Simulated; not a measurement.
Dy IV, 63 electrons, occupied as [Xe] 4f8 6s1 (not the ground configuration). Method: scalar-relativistic Kohn-Sham, RPBE, spin-polarised, spherical densities, finite nucleus; open shells are filled with parallel spins first (spin-orbit coupling, left out, can overturn this in heavy ions); Fermi nuclear charge, rms radius 5.2218 fm; computed with a radial shooting solver on a logarithmic mesh with Libxc functionals.

Local quantities along the radius. ELF = 1/(1 + alpha^2) is the electron localisation function; alpha = (tau - tau_W)/tau_unif compares the Pauli kinetic energy density with that of the uniform gas (summed over spins); s = |grad rho|/(2 (3 pi^2)^(1/3) rho^(4/3)) is the reduced gradient; r v_xc is r times the local exchange-correlation potential of spin up (hartree bohr). tau is taken from the large components.

r (bohr)	ELF	alpha	s	r v_xc
0.0007623	0.999	0.02355	0.9855	-0.1163
0.001025	0.999	0.02387	0.8391	-0.1251
0.001389	0.999	0.02489	0.7283	-0.1412
0.001867	0.999	0.02682	0.6513	-0.1643
0.002511	0.999	0.03013	0.5992	-0.1952
0.003376	0.999	0.03566	0.5682	-0.2343
0.004575	0.998	0.04543	0.5563	-0.2829
0.006151	0.996	0.06261	0.5636	-0.3372
0.008269	0.991	0.09596	0.5904	-0.3952
0.01112	0.973	0.1674	0.6372	-0.4510
0.01507	0.895	0.3424	0.6976	-0.4966
0.02026	0.644	0.7428	0.7218	-0.5219
0.02724	0.361	1.330	0.5972	-0.5361
0.03691	0.383	1.270	0.3486	-0.6113
0.04963	0.638	0.7530	0.2861	-0.7667
0.06672	0.742	0.5898	0.3921	-0.8834
0.08971	0.540	0.9232	0.4930	-0.9003
0.1216	0.343	1.383	0.3213	-0.9102
0.1635	0.616	0.7890	0.2291	-1.130
0.2198	0.727	0.6122	0.4380	-1.230
0.2955	0.322	1.452	0.5755	-1.068
0.4004	0.419	1.177	0.1647	-1.228
0.5384	0.727	0.6130	0.3288	-1.447
0.7238	0.530	0.9425	0.5842	-1.342
0.9732	0.340	1.392	0.5553	-1.179
1.319	0.593	0.8279	0.6042	-1.157
1.773	0.514	0.9718	1.061	-0.9495
2.384	0.193	2.042	1.511	-0.7111
3.231	0.617	0.7872	1.825	-0.6343
4.344	0.968	0.1811	3.860	-0.4659
5.84	0.996	0.06128	12.58	-0.3706
7.852	0.998	0.04430	65.50	-0.1047

On this mesh the ELF has minima near r = 0.032, 0.12, 0.34, 0.97, 2.4 bohr, which separate the shells, and maxima near 0.067 (0.74), 0.22 (0.73), 0.54 (0.73), 1.5 (0.63).

Self-consistent cycle (total energy in hartree, residual of the potential): 1: -12142.53421, 1e+01; 2: -12152.39130, 6e+00; 3: -12154.68329, 7e-01; 4: -12154.60708, 9e-01; 5: -12154.73198, 3e-02; 6: -12154.73621, 1e-02; 7: -12154.73622, 7e-03; 8: -12154.73623, 2e-03; 9: -12154.73623, 2e-04; 10: -12154.73623, 9e-05; 11: -12154.73623, 1e-05; 12: -12154.73623, 6e-06; 13: -12154.73623, 5e-08; 14: -12154.73623, 2e-08; 15: -12154.73623, 7e-09.

Timing: the run behind this took 0.3 s on one thread (processor not recorded).
